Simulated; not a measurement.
Values are calculated unless marked as measured or tabulated.
Ionisation ladder of uranium, from U22+ to U43+. Each ion is in the ground configuration listed by NIST, and IE = E(next ion) - E(this ion). Code: a radial shooting solver on a logarithmic mesh with Libxc functionals. Model: scalar-relativistic Kohn-Sham, PBE, spin-polarised, spherical densities, finite nucleus; open shells are filled with parallel spins first (spin-orbit coupling, left out, can overturn this in heavy ions); Fermi nuclear charge, rms radius 5.8571 fm.

[
 {"species": "U22+", "configuration": "[Xe] 4f14 5d2", "E (hartree)": "-27785.7920", "IE, Delta-SCF (eV)": "552.28", "IE, NIST (eV)": "557", "kind": "theory", "error (eV)": "-4.7"},
 {"species": "U23+", "configuration": "[Xe] 4f14 5d1", "E (hartree)": "-27765.4962", "IE, Delta-SCF (eV)": "581.12", "IE, NIST (eV)": "585", "kind": "theory", "error (eV)": "-3.9"},
 {"species": "U24+", "configuration": "[Xe] 4f14", "E (hartree)": "-27744.1405", "IE, Delta-SCF (eV)": "736.21", "IE, NIST (eV)": "730", "kind": "theory", "error (eV)": "+6.2"},
 {"species": "U25+", "configuration": "[Kr] 4d10 4f14 5s2 5p5", "E (hartree)": "-27717.0852", "IE, Delta-SCF (eV)": "767.92", "IE, NIST (eV)": "770", "kind": "theory", "error (eV)": "-2.1"},
 {"species": "U26+", "configuration": "[Kr] 4d10 4f14 5s2 5p4", "E (hartree)": "-27688.8647", "IE, Delta-SCF (eV)": "799.64", "IE, NIST (eV)": "800", "kind": "theory", "error (eV)": "-0.4"},
 {"species": "U27+", "configuration": "[Kr] 4d10 4f14 5s2 5p3", "E (hartree)": "-27659.4785", "IE, Delta-SCF (eV)": "839.32", "IE, NIST (eV)": "840", "kind": "theory", "error (eV)": "-0.7"},
 {"species": "U28+", "configuration": "[Kr] 4d10 4f14 5s2 5p2", "E (hartree)": "-27628.6343", "IE, Delta-SCF (eV)": "872.02", "IE, NIST (eV)": "930", "kind": "theory", "error (eV)": "-58.0"},
 {"species": "U29+", "configuration": "[Kr] 4d10 4f14 5s2 5p1", "E (hartree)": "-27596.5881", "IE, Delta-SCF (eV)": "904.72", "IE, NIST (eV)": "970", "kind": "theory", "error (eV)": "-65.3"},
 {"species": "U30+", "configuration": "[Kr] 4d10 4f14 5s2", "E (hartree)": "-27563.3402", "IE, Delta-SCF (eV)": "1061.8", "IE, NIST (eV)": "1070", "kind": "theory", "error (eV)": "-8.2"},
 {"species": "U31+", "configuration": "[Kr] 4d10 4f14 5s1", "E (hartree)": "-27524.3216", "IE, Delta-SCF (eV)": "1100.5", "IE, NIST (eV)": "1110", "kind": "theory", "error (eV)": "-9.5"},
 {"species": "U32+", "configuration": "[Kr] 4d10 4f14", "E (hartree)": "-27483.8772", "IE, Delta-SCF (eV)": "1295.8", "IE, NIST (eV)": "1210", "kind": "theory", "error (eV)": "+85.8"},
 {"species": "U33+", "configuration": "[Kr] 4d10 4f13", "E (hartree)": "-27436.2583", "IE, Delta-SCF (eV)": "1358.6", "IE, NIST (eV)": "1290", "kind": "theory", "error (eV)": "+68.6"},
 {"species": "U34+", "configuration": "[Kr] 4d10 4f12", "E (hartree)": "-27386.3290", "IE, Delta-SCF (eV)": "1422.5", "IE, NIST (eV)": "1370", "kind": "theory", "error (eV)": "+52.5"},
 {"species": "U35+", "configuration": "[Kr] 4d10 4f11", "E (hartree)": "-27334.0525", "IE, Delta-SCF (eV)": "1487.4", "IE, NIST (eV)": "1440", "kind": "theory", "error (eV)": "+47.4"},
 {"species": "U36+", "configuration": "[Kr] 4d10 4f10", "E (hartree)": "-27279.3925", "IE, Delta-SCF (eV)": "1553.2", "IE, NIST (eV)": "1520", "kind": "theory", "error (eV)": "+33.2"},
 {"species": "U37+", "configuration": "[Kr] 4d10 4f9", "E (hartree)": "-27222.3137", "IE, Delta-SCF (eV)": "1619.9", "IE, NIST (eV)": "1590", "kind": "theory", "error (eV)": "+29.9"},
 {"species": "U38+", "configuration": "[Kr] 4d10 4f8", "E (hartree)": "-27162.7818", "IE, Delta-SCF (eV)": "1687.6", "IE, NIST (eV)": "1670", "kind": "theory", "error (eV)": "+17.6"},
 {"species": "U39+", "configuration": "[Kr] 4d10 4f7", "E (hartree)": "-27100.7634", "IE, Delta-SCF (eV)": "1773.1", "IE, NIST (eV)": "1750", "kind": "theory", "error (eV)": "+23.1"},
 {"species": "U40+", "configuration": "[Kr] 4d10 4f6", "E (hartree)": "-27035.6022", "IE, Delta-SCF (eV)": "1843.7", "IE, NIST (eV)": "1830", "kind": "theory", "error (eV)": "+13.7"},
 {"species": "U41+", "configuration": "[Kr] 4d10 4f5", "E (hartree)": "-26967.8461", "IE, Delta-SCF (eV)": "1915.3", "IE, NIST (eV)": "1910", "kind": "theory", "error (eV)": "+5.3"},
 {"species": "U42+", "configuration": "[Kr] 4d10 4f4", "E (hartree)": "-26897.4602", "IE, Delta-SCF (eV)": "1987.8", "IE, NIST (eV)": "1990", "kind": "theory", "error (eV)": "-2.2"},
 {"species": "U43+", "configuration": "[Kr] 4d10 4f3", "E (hartree)": "-26824.4106", "IE, Delta-SCF (eV)": "2061.2", "IE, NIST (eV)": "2070", "kind": "theory", "error (eV)": "-8.8"}
]

Reference values: NIST Atomic Spectra Database (exp. = measured, semi-emp. = semi-empirical, theory = theoretical value adopted there). The ionisation energy per charge of the ion left behind rises most, in proportion, at U24+ ([Xe] 4f14), from 24.213 to 29.449 eV. Open shells are spherical and high-spin; term and fine-structure splittings are not resolved. Spin-orbit splitting is averaged out at the scalar-relativistic level.

Cost: 23 timed runs behind this took 0.21 to 0.28 s of wall time each (median 0.23 s), on one thread (processor not recorded).
